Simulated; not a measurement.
The numbers below are computed, except where a source is named.
The californium ion Cf+, 97 electrons, occupied as [Rn] 5f8.5 6d1.5 7s1 (fractional occupations, a model configuration). Level of theory: scalar-relativistic Kohn-Sham, PBE, spin-unpolarised, spherical densities, finite nucleus; Fermi nuclear charge, rms radius 5.84 fm (estimated from 0.836 A^(1/3) + 0.57 fm) (a radial shooting solver on a logarithmic mesh with Libxc functionals).

Unscreened Slater integrals over Kohn-Sham orbitals (hartree).

F0(6d,6d): 0.33740
F2(6d,6d): 0.17419
F4(6d,6d): 0.11411
F0(6d,7s): 0.29114
G2(6d,7s): 0.11586
F0(6d,5f): 0.42784
F2(6d,5f): 0.12697
F4(6d,5f): 0.064796
G1(6d,5f): 0.066745
G3(6d,5f): 0.050312
G5(6d,5f): 0.037961
F0(6d,6p): 0.40624
F2(6d,6p): 0.18190
G1(6d,6p): 0.19186
G3(6d,6p): 0.11938
F0(7s,7s): 0.26573
F0(7s,5f): 0.33655
G3(7s,5f): 0.018195
F0(7s,6p): 0.32490
G1(7s,6p): 0.033560
F0(5f,5f): 0.81439
F2(5f,5f): 0.40319
F4(5f,5f): 0.26299
F6(5f,5f): 0.19302
F0(5f,6p): 0.63673
F2(5f,6p): 0.27760
G2(5f,6p): 0.17815
G4(5f,6p): 0.13193
F0(6p,6p): 0.56024
F2(6p,6p): 0.30585

Derived for the open shells (J is the average intra-shell exchange parameter used in DFT+U). 5f: F4/F2 = 0.652, F6/F2 = 0.479, J = (286 F2 + 195 F4 + 250 F6)/6435 = 0.03339 hartree. 6d: Racah B = F2/49 - 5 F4/441 = 0.002261 hartree, C = 35 F4/441 = 0.009056 hartree, C/B = 4.00, F4/F2 = 0.655, J = (F2 + F4)/14 = 0.02059 hartree.

The calculation behind this took 0.19 s on one thread (processor not recorded).
